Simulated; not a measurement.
Results of a calculation; reference values are marked as such.
Hs I, 108 electrons, occupied as [Rn] 5f14 6d6 7s2 (the NIST ground configuration).

Level of theory: scalar-relativistic Kohn-Sham, PBE, spin-polarised, spherical densities, finite nucleus; open shells are filled with parallel spins first (spin-orbit coupling, left out, can overturn this in heavy ions); Fermi nuclear charge, rms radius 5.97 fm (estimated from 0.836 A^(1/3) + 0.57 fm) (a radial shooting solver on a logarithmic mesh with Libxc functionals).

Energy parts (eV):
total: -1157170.29
kinetic: 1486154.93
electron-nucleus: -3043355.16
Hartree: 417348.30
exchange-correlation: -17318.37

Orbitals (lengths in bohr, moments of r in powers of bohr; <r^-3> diverges for s and p1/2; r(max) is where P^2 peaks):
| orbital | occ. | eigenvalue (eV) | <r^4> | r(max) | <r> | <r^-3> |
|---|---|---|---|---|---|---|
| 1s up | 1 | -174124.6 | 7.843e-08 | 0.005804 | 0.01051 | - |
| 1s down | 1 | -174124.6 | 7.843e-08 | 0.005804 | 0.01051 | - |
| 2s up | 1 | -34816.76 | 9.793e-06 | 0.03683 | 0.04408 | - |
| 2s down | 1 | -34816.66 | 9.793e-06 | 0.03683 | 0.04408 | - |
| 2p up | 3 | -26827.83 | 0.00001107 | 0.03347 | 0.04359 | 97440 |
| 2p down | 3 | -26827.74 | 0.00001107 | 0.03347 | 0.04359 | 97440 |
| 3s up | 1 | -9229.547 | 0.0003466 | 0.1060 | 0.1147 | - |
| 3s down | 1 | -9229.514 | 0.0003466 | 0.1060 | 0.1147 | - |
| 3p up | 3 | -7085.444 | 0.0004873 | 0.1133 | 0.1231 | 25240 |
| 3p down | 3 | -7085.410 | 0.0004873 | 0.1133 | 0.1231 | 25240 |
| 3d up | 5 | -5678.930 | 0.0003890 | 0.09360 | 0.1133 | 2337 |
| 3d down | 5 | -5678.863 | 0.0003890 | 0.09360 | 0.1133 | 2337 |
| 4s up | 1 | -2575.196 | 0.006529 | 0.2348 | 0.2449 | - |
| 4s down | 1 | -2575.117 | 0.006529 | 0.2348 | 0.2449 | - |
| 4p up | 3 | -1880.177 | 0.01018 | 0.2598 | 0.2720 | 7201 |
| 4p down | 3 | -1880.106 | 0.01018 | 0.2598 | 0.2720 | 7201 |
| 4d up | 5 | -1344.363 | 0.01240 | 0.2623 | 0.2808 | 625.6 |
| 4d down | 5 | -1344.279 | 0.01240 | 0.2623 | 0.2808 | 625.6 |
| 4f up | 7 | -831.6363 | 0.01162 | 0.2220 | 0.2679 | 146.4 |
| 4f down | 7 | -831.5558 | 0.01162 | 0.2220 | 0.2679 | 146.4 |
| 5s up | 1 | -637.7690 | 0.09796 | 0.4707 | 0.4875 | - |
| 5s down | 1 | -637.5736 | 0.09798 | 0.4707 | 0.4875 | - |
| 5p up | 3 | -409.3349 | 0.1748 | 0.5347 | 0.5601 | 1989 |
| 5p down | 3 | -409.1684 | 0.1747 | 0.5347 | 0.5601 | 1989 |
| 5d up | 5 | -218.1323 | 0.3122 | 0.5903 | 0.6369 | 149.9 |
| 5d down | 5 | -217.9726 | 0.3112 | 0.5904 | 0.6367 | 149.9 |
| 5f up | 7 | -42.9483 | 1.033 | 0.6696 | 0.8036 | 23.29 |
| 5f down | 7 | -42.5472 | 0.9962 | 0.6693 | 0.7991 | 23.47 |
| 6s up | 1 | -104.8180 | 1.964 | 0.9537 | 1.027 | - |
| 6s down | 1 | -103.9645 | 1.923 | 0.9516 | 1.023 | - |
| 6p up | 3 | -47.7469 | 5.311 | 1.163 | 1.299 | 348.5 |
| 6p down | 3 | -46.0732 | 5.172 | 1.157 | 1.289 | 357.5 |
| 6d up | 5 | -5.9852 | 48.20 | 1.598 | 2.061 | 12.19 |
| 6d down | 1 | -3.8647 | 67.28 | 1.591 | 2.152 | 11.77 |
| 7s up | 1 | -8.3421 | 113.5 | 2.331 | 2.736 | - |
| 7s down | 1 | -6.6640 | 144.5 | 2.385 | 2.868 | - |

The highest occupied level is 6d down at -3.865 eV. The spin density at the nucleus is 8.4 e/bohr^3 (1s -0.1, 2s -7.1, 3s 2.6, 4s 4.4, 5s 0.8, 6s -117.3, 7s 125.0). Spin moment in Bohr magnetons: 4.

Run time: the run behind this needed 0.4 s of wall time on one thread (processor not recorded).
